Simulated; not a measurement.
Input file:

```yaml
crystal:
  periodic: [false, false, false]
  atoms:
    - { symbol: Si, position_ang: [-0.398889, -0.495073, -0.200531] }
    - { symbol: O, position_ang: [-0.135319, -0.166588, 1.349954] }
    - { symbol: H, position_ang: [-0.821735, -0.055843, 1.989074] }
    - { symbol: F, position_ang: [0.998801, -0.509926, -0.932952] }
    - { symbol: Cl, position_ang: [-1.619291, 0.853554, -1.095003] }
    - { symbol: F, position_ang: [-1.052624, -1.926644, -0.382991] }
    - { symbol: H, position_ang: [1.636958, 2.949581, 2.018535] }
    - { symbol: H, position_ang: [1.406698, 2.247041, 1.912114] }
basis:
  gaussian: { orbitals: def2-SVP }
hamiltonian:
  xc: hf
neb:
  order_check: false
  images: 7
  f_tol: 0.2
  max_iterations: 60
  final_atoms:
    - { symbol: Si, position_ang: [-0.35092591, 0.60883554, -0.37824959] }
    - { symbol: O, position_ang: [0.68062172, 0.38611245, 2.25402562] }
    - { symbol: H, position_ang: [1.38252361, -0.24497409, 2.18193038] }
    - { symbol: F, position_ang: [0.87983149, -0.3996842, -0.44466666] }
    - { symbol: Cl, position_ang: [-1.10238846, 0.71068459, -2.27920918] }
    - { symbol: F, position_ang: [-1.49210276, -0.05561026, 0.51189424] }
    - { symbol: H, position_ang: [0.01902214, 1.93490135, 0.06309287] }
    - { symbol: H, position_ang: [-0.00198283, -0.04416338, 2.74938232] }
  initial_path:
    images:
      - { positions_ang: [[-0.398889, -0.495073, -0.200531], [-0.135319, -0.166588, 1.349954], [-0.821735, -0.055843, 1.989074], [0.998801, -0.509926, -0.932952], [-1.619291, 0.853554, -1.095003], [-1.052624, -1.926644, -0.382991], [1.636958, 2.949581, 2.018535], [1.406698, 2.247041, 1.912114]] }
      - { positions_ang: [[-0.30912398, -0.38181371, -0.14292147], [-0.07399165, -0.09795317, 1.52466733], [-0.80872016, -0.07955377, 2.10986896], [1.1031875, -0.40153272, -0.85171776], [-1.49138756, 1.04908618, -1.00342463], [-0.99308926, -1.78933433, -0.37369611], [1.38916852, 2.59500655, 1.61894995], [1.19855559, 2.00219696, 1.77647372]] }
      - { positions_ang: [[-0.21935896, -0.26855441, -0.08531194], [-0.0126643, -0.02931834, 1.69938066], [-0.79570532, -0.10326454, 2.23066392], [1.20757399, -0.29313944, -0.77048352], [-1.36348411, 1.24461836, -0.91184626], [-0.93355451, -1.65202466, -0.36440122], [1.14137905, 2.2404321, 1.21936491], [0.99041317, 1.75735293, 1.64083344]] }
      - { positions_ang: [[-0.12959394, -0.15529512, -0.02770241], [0.04866305, 0.03931649, 1.874094], [-0.78269049, -0.12697531, 2.35145888], [1.31196049, -0.18474616, -0.68924927], [-1.23558067, 1.44015053, -0.82026788], [-0.87401977, -1.51471499, -0.35510633], [0.89358957, 1.88585766, 0.81977986], [0.78227076, 1.51250889, 1.50519315]] }
      - { positions_ang: [[-0.03982892, -0.04203582, 0.02990713], [0.1099904, 0.10795132, 2.04880733], [-0.76967565, -0.15068608, 2.47225385], [1.41634698, -0.07635288, -0.60801503], [-1.10767723, 1.63568271, -0.72868951], [-0.81448503, -1.37740532, -0.34581144], [0.6458001, 1.53128321, 0.42019481], [0.57412834, 1.26766486, 1.36955287]] }
      - { positions_ang: [[-0.11760317, 0.12068202, -0.07213205], [0.25264823, 0.17749161, 2.1001119], [-0.23162583, -0.17425808, 2.39967298], [1.28221811, -0.15718571, -0.56717794], [-1.10635504, 1.40443318, -1.11631943], [-0.98388946, -1.04695656, -0.13138502], [0.48910561, 1.63218774, 0.33091933], [0.43010055, 0.9397078, 1.71451024]] }
      - { positions_ang: [[-0.19537741, 0.28339986, -0.17417123], [0.39530606, 0.24703189, 2.15141647], [0.30642398, -0.19783008, 2.32709211], [1.14808924, -0.23801854, -0.52634085], [-1.10503284, 1.17318365, -1.50394935], [-1.1532939, -0.71650779, 0.0830414], [0.33241112, 1.73309228, 0.24164384], [0.28607276, 0.61175074, 2.0594676]] }
      - { positions_ang: [[-0.27315166, 0.4461177, -0.27621041], [0.53796389, 0.31657217, 2.20272105], [0.8444738, -0.22140209, 2.25451125], [1.01396037, -0.31885137, -0.48550375], [-1.10371065, 0.94193412, -1.89157926], [-1.32269833, -0.38605902, 0.29746782], [0.17571663, 1.83399681, 0.15236836], [0.14204496, 0.28379368, 2.40442496]] }
      - { positions_ang: [[-0.35092591, 0.60883554, -0.37824959], [0.68062172, 0.38611245, 2.25402562], [1.38252361, -0.24497409, 2.18193038], [0.87983149, -0.3996842, -0.44466666], [-1.10238846, 0.71068459, -2.27920918], [-1.49210276, -0.05561026, 0.51189424], [0.01902214, 1.93490135, 0.06309287], [-0.00198283, -0.04416338, 2.74938232]] }
```

Command:

```bash
$ dft run input.yaml --threads 1 --pin off --max-ram 2048MiB --backend cpu --events-out ev --progress --plain --runs-dir out
```

Hardware: 1 thread of Intel(R) Xeon(R) Platinum 8488C (Sapphire Rapids), on a shared host.

Problem. Roughly how long does this run take, and how much memory?

Solution. 4.4 min, with a peak of 0.2 GiB, for 26 band iterations.
